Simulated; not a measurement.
Saddle point of C2H8BNO, closed shell (C₂H₈BNO ([CH3][O][B]([CH3])[NH2]) → C₂H₅BO ([CH3][B]1[CH2][O]1) + NH₃ (still joined by a long B–N bond); bonds formed: B1–C4, N2–H5; bonds broken: C4–H5; bonds weakened to dative contacts: B1–N2), PBE0-D4/def2-TZVP structure:

```xyz
13
angstrom
B 0.0867 -0.0627 -0.3123
N 1.4301 0.1110 0.5026
O -0.0895 -1.3376 -0.8664
C -0.6456 -1.3454 0.4684
H 0.4218 -0.4564 1.0739
C -0.6556 1.2508 -0.7597
H 1.7117 1.0413 0.7664
H 2.2050 -0.4749 0.2279
H -1.7338 -1.3174 0.5048
H -0.2273 -2.1603 1.0646
H -0.6978 2.0130 0.0241
H -0.1279 1.6956 -1.6115
H -1.6778 1.0433 -1.0827
```

Energies are electronic, without zero-point energy. Barriers and step energies count from the start structure reached by relaxing down the imaginary mode; all methods use the PBE0-D4 structures, on which another method's saddle can fall below an end. Basis: def2-TZVPP, with def2-QZVPP for the basis limit; cores frozen in the correlated methods. B3LYP uses VWN-RPA correlation. Extrapolation: Hartree–Fock as exp(−7.88 √X), correlation as X^−2.97.

```csv
method,barrier (kJ/mol),step energy (kJ/mol)
SPW92,271.8,177.1
PBE-D4,289.3,179.2
BLYP-D4,322.0,199.3
r2SCAN-D4,309.6,191.8
B97M-V,323.6,195.1
PBE0-D4,308.5,187.9
B3LYP-D4,335.3,205.6
r2SCAN0-D4,321.6,196.7
BHLYP-D4,360.8,218.0
CAM-B3LYP-D4,340.1,208.3
wB97X-V,326.7,195.6
wB97M-V,324.3,195.6
B2PLYP,?,202.8
PBE-QIDH,320.7,192.0
RPA on PBE,325.7,190.7
HF,?,241.7
MP2,?,188.7
CCSD,342.5,200.3
CCSD(T),329.1,193.8
```

Problem. Fill in the withheld barriers. (An estimate is asked for; the value comes from the calculation.)

Solution. The calculation gives: HF 410.5; MP2 318.3; B2PLYP 334.9 kJ/mol. Each is the energy of the saddle less that of the start structure, by the same method.

For comparison, the barrier by CCSD(T) at an estimated basis limit (MP2 extrapolated from triple and quadruple zeta, plus CCSD(T) − MP2 in triple zeta) is 331.5 kJ/mol.

The T1 diagnostic stays at or below 0.012.

Labels in which every atom is bracketed show which atoms are joined, not bond orders.

For scale, one of the runs: CCSD(T)/def2-TZVPP, 267 basis functions, launched by `dft run in.yaml --threads 8 --pin off --events-out ev --progress --plain --max-ram 19148MiB`. Time: 58 s of wall clock on 8 CPU threads of an Intel Xeon Platinum 8488C; the host was shared. Peak host memory: 7.2 GiB.
